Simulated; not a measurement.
All-electron atom: Cr+ in [Ne] 3s2 3p5 3d5 4s1 (not the ground configuration). Calculated with a radial shooting solver on a logarithmic mesh with Libxc functionals: non-relativistic Kohn-Sham, LDA (Slater exchange, Perdew-Wang correlation), spin-unpolarised, spherical densities, point nucleus.

Unscreened Slater integrals over Kohn-Sham orbitals (cm^-1).

F0(4s,4s): 68513
F0(4s,3d): 85545
G2(4s,3d): 11880
F0(4s,3p): 88034
G1(4s,3p): 5574.8
F0(4s,3s): 88443
G0(4s,3s): 3974.8
F0(3d,3d): 165590
F2(3d,3d): 75214
F4(3d,3d): 46527
F0(3d,3p): 183690
F2(3d,3p): 85562
G1(3d,3p): 106330
G3(3d,3p): 63953
F0(3d,3s): 187890
G2(3d,3s): 80159
F0(3p,3p): 207520
F2(3p,3p): 103680
F0(3p,3s): 212800
G1(3p,3s): 140970
F0(3s,3s): 218570

Derived for the open shells (J is the average intra-shell exchange parameter used in DFT+U). 3p: J = F2/5 = 20740 cm^-1. 3d: Racah B = F2/49 - 5 F4/441 = 1007 cm^-1, C = 35 F4/441 = 3693 cm^-1, C/B = 3.67, F4/F2 = 0.619, J = (F2 + F4)/14 = 8696 cm^-1.

The calculation behind this took 0.07 s on one thread (processor not recorded).
